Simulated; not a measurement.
Z-matrix (Å, degrees):
```
C
Sn 1 2.131
H 1 1.091 2 110.4
H 1 1.090 2 108.9 3 119.9
H 1 1.090 2 109.6 3 -120.4
F 2 1.939 1 103.4 3 -176.6
Si 2 2.567 1 116.6 3 69.8
H 2 1.713 1 112.1 3 -65.8
H 7 1.485 2 109.5 1 51.6
H 7 1.488 2 109.2 1 -67.8
H 7 1.485 2 110.0 1 172.3
```

Total charge 0; spin multiplicity 1. Sn takes the def2 core potential.

Q: List the CAM-B3LYP/def2-TZVPP orbital energies in eV (the Gaussian-basis code of the program). (An estimate is asked.)

A: the program gave: Occupied: -1801.27, -671.67, -278.93, -145.87, -141.05, -101.20, -101.18, -101.18, -96.00, -95.91, -95.88, -32.65, -30.11, -30.08, -30.01, -29.99, -29.61, -21.28, -17.36, -15.30, -13.30, -13.23, -12.18, -12.11, -11.92, -11.63, -11.57, -10.00, -9.20. Lowest empty: 0.20, 0.74, 0.85, 1.79, 1.97, 2.21, 2.81, 3.12.
